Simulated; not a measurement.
Values are calculated unless marked as measured or tabulated.
All-electron atom: the potassium ion K13+ in [He] 2s1.75 2p2 3s0.25 (fractional occupations, a model configuration). Level of theory: scalar-relativistic Kohn-Sham, exchange-only r2SCAN, spin-polarised, spherical densities, finite nucleus; open shells are filled with parallel spins first; meta-GGA in the generalised Kohn-Sham scheme; Fermi nuclear charge, rms radius 3.4349 fm (a radial shooting solver on a logarithmic mesh with Libxc functionals).

Radial electron density D(r) = 4 pi r^2 rho(r):

| r (bohr) | D(r) (e/bohr) | spin D(r) |
|---|---|---|
| 0.005138 | 1.309 | 0.0189 |
| 0.006377 | 1.916 | 0.0277 |
| 0.007978 | 2.809 | 0.0406 |
| 0.009901 | 4.005 | 0.0581 |
| 0.01239 | 5.678 | 0.0829 |
| 0.01537 | 7.776 | 0.115 |
| 0.01923 | 10.46 | 0.158 |
| 0.02406 | 13.58 | 0.212 |
| 0.02986 | 16.71 | 0.277 |
| 0.03736 | 19.60 | 0.366 |
| 0.04637 | 21.41 | 0.487 |
| 0.05801 | 21.57 | 0.690 |
| 0.072 | 19.76 | 1.03 |
| 0.09007 | 16.26 | 1.65 |
| 0.1118 | 12.54 | 2.62 |
| 0.1399 | 9.980 | 4.05 |
| 0.175 | 9.726 | 5.69 |
| 0.2172 | 11.00 | 6.91 |
| 0.2717 | 11.79 | 7.05 |
| 0.3372 | 10.36 | 5.78 |
| 0.4218 | 6.837 | 3.58 |
| 0.5236 | 3.379 | 1.73 |
| 0.655 | 1.300 | 0.775 |
| 0.8129 | 0.5919 | 0.487 |
| 1.017 | 0.3098 | 0.299 |
| 1.272 | 0.1140 | 0.113 |
| 1.579 | 0.02320 | 0.0232 |
| 1.976 | 0.001969 | 0.00197 |

D(r) has 2 maxima, at r = 0.0527, 0.267 bohr, and minima at 0.160 bohr, inside which lie 2.24 electrons.

Run time: the calculation behind this needed 0.12 s (wall time) on one thread (processor not recorded).
